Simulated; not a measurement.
Values are calculated unless marked as measured or tabulated.
Correlation energies from several functionals, in hartree. Species: F2+ [He] 2s2 2p3; N6+ 1s1; Am2+ [Rn] 5f7; Tb4+ [Xe] 4f7; Ac2+ [Rn] 7s1. Level of theory: non-relativistic Kohn-Sham, exchange-only PBE, spin-polarised, spherical densities, point nucleus (a radial shooting solver on a logarithmic mesh with Libxc functionals). Every spin shell is full or empty, so the densities are truly spherical. Functionals are evaluated on that one density, not self-consistently.

| functional | F2+ | N6+ | Am2+ | Tb4+ | Ac2+ |
|---|---|---|---|---|---|
| PW92 | -0.48613 | -0.044979 | -9.9546 | -6.2266 | -9.2106 |
| VWN5 | -0.48895 | -0.044904 | -9.9941 | -6.2533 | -9.2470 |
| PZ | -0.47801 | -0.045280 | -9.9583 | -6.2194 | -9.2217 |
| Wigner | -0.27776 | 0 | -4.9721 | -3.2325 | -4.6886 |
| Chachiyo | -0.47017 | -0.044539 | -9.8445 | -6.1448 | -9.1145 |
| PBE | -0.19366 | -0.0061730 | -5.9376 | -3.5440 | -5.4361 |
| PBEsol | -0.23410 | -0.0087172 | -6.6230 | -3.9900 | -6.0799 |
| LYP | -0.21819 | 0 | -5.1156 | -3.2434 | -4.7562 |
| OP (B88) | -0.22013 | 0 | -5.0357 | -3.1725 | -4.6673 |
| TPSS | -0.19910 | 0 | -5.9346 | -3.5452 | -5.4318 |
| revTPSS | -0.20643 | 0 | -5.9785 | -3.5782 | -5.4757 |
| SCAN | -0.19573 | 0 | -5.9915 | -3.5675 | -5.4742 |
| r2SCAN | -0.19706 | 0 | -6.0026 | -3.5849 | -5.4949 |
| B95 | -0.22152 | 0 | -7.4220 | -4.4064 | -6.7930 |

Time and hardware: 5 timed runs behind this took 0.06 to 0.35 s of wall time each (median 0.27 s), on one thread (processor not recorded).
